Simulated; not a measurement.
## A barrier at the coupled-cluster level

Start structure (CH$_{5}$GaOS, closed shell), relaxed at PBE0-D4/def2-TZVP:

```tsv
atom	x (Å)	y (Å)	z (Å)
Ga1	-0.4640	-0.0605	1.2040
O2	0.2466	0.3754	-0.3693
C3	0.3771	-0.5333	-1.4322
S4	-0.5020	1.6137	2.6114
H5	0.0707	2.4380	1.7164
H6	-0.9865	-1.4980	1.4828
H7	1.4320	-0.6324	-1.7109
H8	-0.1712	-0.1661	-2.3067
H9	-0.0028	-1.5368	-1.1954
```

The step: CH₅GaOS ([CH3][O][GaH][SH]) → CH₄O ([CH3][OH]) + GaHS ([S][GaH]) (still joined by a long Ga–O bond); bonds formed: O2–H5; bonds broken: S4–H5; bonds weakened to dative contacts: Ga1–O2. Program: an electronic-structure code. Basis: def2-TZVPP and def2-QZVPP. Cores are frozen in the correlated methods. Filled d shells of the heavier atoms are correlated. The def2 sets are not built for correlating such inner shells, so the correlated values are less sure here. Extrapolation: Hartree–Fock as exp(−7.88 √X), correlation as X^−2.97. Energies below are by CCSD(T) at an estimated basis limit (MP2 extrapolated from triple and quadruple zeta, plus CCSD(T) − MP2 in triple zeta).

Question: What are the electronic barrier and the energy of the step, from the start structure to the end structure? (Judge from chemistry; the value comes from the calculation.)

Answer: Computed: Barrier 114.9 kJ/mol; step energy 64.4 kJ/mol (uphill); reverse barrier, their difference, 50.5 kJ/mol. Barrier and step energy count from the start structure, the reverse barrier from the end structure.

The saddle point: One imaginary mode of 1239i cm⁻¹.
```json
{"pair": "O2–H5", "start (Å)": "2.94", "saddle (Å)": "1.28", "end (Å)": "0.98"}
{"pair": "Ga1–O2", "start (Å)": "1.78", "saddle (Å)": "1.93", "end (Å)": "2.15"}
{"pair": "S4–H5", "start (Å)": "1.34", "saddle (Å)": "1.65", "end (Å)": "2.61"}
```

Zero-point energy (harmonic, PBE0-D4): ZPE is 152.2 kJ/mol at the start and 147.2 kJ/mol at the saddle, so the barrier goes from 114.9 to 109.9 kJ/mol.

First-order rate constant out of the start structure at 498 K by transition-state theory, with harmonic vibrational free energies alone and no tunnelling: ΔA‡ = 116.0 kJ/mol, so k = (kB T/h) exp(−ΔA‡/kB T) ≈ 10^1 s⁻¹ (an order of magnitude at best: rotation, the number of equivalent paths and anharmonicity are left out).

The T1 diagnostic stays at or below 0.016.

Labels in which every atom is bracketed show which atoms are joined, not bond orders.

For scale, one of the runs: CCSD(T)/def2-TZVPP, 222 basis functions, launched by `dft run in.yaml --threads 4 --pin off --events-out ev --progress --plain --max-ram 9574MiB`. The run took 2.3 min on 4 CPU threads of an Intel Xeon (shared host), with 3.4 GiB of host memory at its peak.
